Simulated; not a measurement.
A nucleus of charge 108.75 with 108 electrons, 108 electrons, occupied as [Rn] 5f14 6d6 7s2.

Method: Dirac Kohn-Sham, PBEsol, spin-unpolarised, spherical densities, point nucleus; open shells fill j = l - 1/2 first; computed with a radial shooting solver on a logarithmic mesh with Libxc functionals.

Energy parts (eV):
part                       energy
total                 -1191304.37
kinetic                1677575.44
electron-nucleus      -3279024.04
Hartree                 427932.95
exchange-correlation    -17788.72

Orbitals (lengths in bohr, moments of r in powers of bohr; r(max) is where P^2 peaks):
| orbital | occ. | eigenvalue (eV) | r(max) | small-component weight |
|---|---|---|---|---|
| 1s1/2 | 2 | -177767.0 | 0.005641 | 1.93e-01 |
| 2s1/2 | 2 | -35607.54 | 0.03646 | 4.73e-02 |
| 2p1/2 | 2 | -34459.86 | 0.02435 | 4.74e-02 |
| 2p3/2 | 4 | -25247.23 | 0.03583 | 3.65e-02 |
| 3s1/2 | 2 | -9452.978 | 0.1047 | 1.65e-02 |
| 3p1/2 | 2 | -8943.509 | 0.09579 | 1.65e-02 |
| 3p3/2 | 4 | -6730.046 | 0.1181 | 1.32e-02 |
| 3d3/2 | 4 | -6002.506 | 0.08951 | 1.31e-02 |
| 3d5/2 | 6 | -5612.178 | 0.09503 | 1.24e-02 |
| 4s1/2 | 2 | -2652.349 | 0.2320 | 6.37e-03 |
| 4p1/2 | 2 | -2414.730 | 0.2270 | 6.26e-03 |
| 4p3/2 | 4 | -1791.720 | 0.2682 | 5.00e-03 |
| 4d3/2 | 4 | -1441.348 | 0.2542 | 4.78e-03 |
| 4d5/2 | 6 | -1338.151 | 0.2650 | 4.52e-03 |
| 4f5/2 | 6 | -877.2852 | 0.2176 | 4.17e-03 |
| 4f7/2 | 8 | -847.3129 | 0.2221 | 4.06e-03 |
| 5s1/2 | 2 | -667.6055 | 0.4645 | 2.36e-03 |
| 5p1/2 | 2 | -565.2716 | 0.4710 | 2.24e-03 |
| 5p3/2 | 4 | -391.2401 | 0.5497 | 1.74e-03 |
| 5d3/2 | 4 | -247.7796 | 0.5714 | 1.50e-03 |
| 5d5/2 | 6 | -222.8943 | 0.5943 | 1.40e-03 |
| 5f5/2 | 6 | -56.8108 | 0.6533 | 9.53e-04 |
| 5f7/2 | 8 | -52.0084 | 0.6668 | 9.12e-04 |
| 6s1/2 | 2 | -117.1331 | 0.9367 | 6.56e-04 |
| 6p1/2 | 2 | -82.6988 | 0.9937 | 5.59e-04 |
| 6p3/2 | 4 | -49.7750 | 1.196 | 3.72e-04 |
| 6d3/2 | 4 | -13.5849 | 1.492 | 1.89e-04 |
| 6d5/2 | 2 | -11.3235 | 1.589 | 1.61e-04 |
| 7s1/2 | 2 | -14.0315 | 2.245 | 9.58e-05 |

The highest occupied level is 6d5/2 at -11.324 eV. The density falls to 0.001 e/bohr^3 at r = 4.31 bohr. Summed over all electrons, <r^2> = 73.38 bohr^2, which gives a Langevin (diamagnetic) susceptibility term of -58.1 x 10^-6 cm^3/mol.

The calculation behind this took 0.16 s on one thread (processor not recorded).
